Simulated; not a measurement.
`CC(O)(F)[SiH2]F` + `C=O` → `CC(O)(F)C=O` + `F[SiH3]`  (formal exchange of groups at a C–Si bond)

Computed with an electronic-structure code on PBE0-D4/def2-TZVP structures; ΔE is electronic, products minus reactants. CBS: MP2 limit from def2 TZ/QZ plus the TZ coupled-cluster correction, frozen cores. This one scheme is used for every species. Functionals use def2-TZVPP. B3LYP here is the variant with VWN-RPA as its local correlation; programs differ in this. Each species was taken in one conformer, which may not be the lowest.

`CC(O)(F)[SiH2]F`:

```xyz
12

C     0.956   -1.008   -0.031
C     0.319    0.342    0.181
O     0.241    0.699    1.509
F     1.122    1.287   -0.497
Si   -1.413    0.565   -0.588
F    -2.375   -0.577   -0.011
H     1.961   -1.012    0.408
H     1.050   -1.234   -1.094
H     0.356   -1.784    0.447
H     1.061    0.454    1.955
H    -1.314    0.380   -2.054
H    -1.963    1.889   -0.225
```

`C=O`:

Cartesian coordinates in Å:
```
C 0.005 0.000 0.002
O -1.126 -0.078 -0.379
H 0.470 0.971 0.268
H 0.652 -0.894 0.110
```

`CC(O)(F)C=O`:

Cartesian coordinates in Å:
```
C -0.294 -1.281 0.117
C -0.293 0.220 0.183
O -1.252 0.753 -0.614
F -0.506 0.592 1.520
C 1.069 0.854 -0.116
O 1.176 1.760 -0.892
H 0.441 -1.697 0.806
H -1.286 -1.641 0.394
H -0.071 -1.611 -0.899
H -0.913 1.597 -0.951
H 1.928 0.454 0.453
```

`F[SiH3]`:

Z-matrix (Å, degrees):
```
Si
F 1 1.600
H 1 1.482 2 108.3
H 1 1.482 2 108.3 3 -120.0
H 1 1.482 2 108.3 3 120.0
```

```csv
level,ΔE (kJ/mol),difference from CCSD(T)/CBS
r2SCAN-D4,-29.9,-3.8
PBE0-D4,-27.8,-1.7
ωB97X-V,-28.4,-2.3
B2PLYP,-27.5,-1.4
PBE,-27.0,-0.9
r2SCAN,-30.5,-4.4
PBE0,-29.9,-3.8
B3LYP,-26.4,-0.3
HF/def2-TZVPP,-33.7,-7.6
SCS-MP2/def2-TZVPP,-28.6,-2.5
CCSD/def2-TZVPP,-28.3,-2.2
CCSD(T)/def2-TZVPP,-28.8,-2.7
HF/def2-QZVPP,-33.5,-7.4
MP2/def2-QZVPP,-27.8,-1.7
HF/CBS(def2),-33.5,-7.4
MP2/CBS(def2),-26.8,-0.7
CCSD(T)/CBS,-26.1,0
```

Largest T1 diagnostic among the species: 0.015.

The D4 term adds +3.7 kJ/mol with B3LYP and +2.1 kJ/mol with PBE0; it sums over pairs of atoms, weighted by their polarisabilities, and B3LYP, whose exchange is more repulsive, gets the larger term. In def2-TZVPP, CCSD(T) changes the Hartree–Fock value by +4.9 kJ/mol (the triples alone add −0.4 kJ/mol) and MP2 changes it by +4.3 kJ/mol.

CCSD(T)/CBS has its own doubt, a few kJ/mol and more with outer-core shells, so smaller differences from it don't rank the levels.

Wall-clock times of runs on species here (4 to 12 atoms): PBE0-D4/def2-TZVPP single point (4 runs), 0.35 to 3.2 s each on 2 to 4 threads; r2SCAN-D4/def2-TZVPP single point (4 runs), 0.75 to 5.5 s each on 2 to 4 threads; PBE0-D4/def2-TZVP vibrational analysis (2 runs), 4 to 7.5 s each on 2 threads; CCSD(T)/def2-QZVPP single point (2 runs), 7 to 13 s each on 2 threads; MP2/def2-QZVPP single point (2 runs), 31 to 35 s each on 4 threads; CCSD(T)/def2-TZVPP single point (4 runs), 1 s to 6.9 min each on 2 to 4 threads. They ran on Arm Neoverse V1 or Arm Neoverse V2 (where recorded). Some hosts were shared with other jobs. The program was a development build.
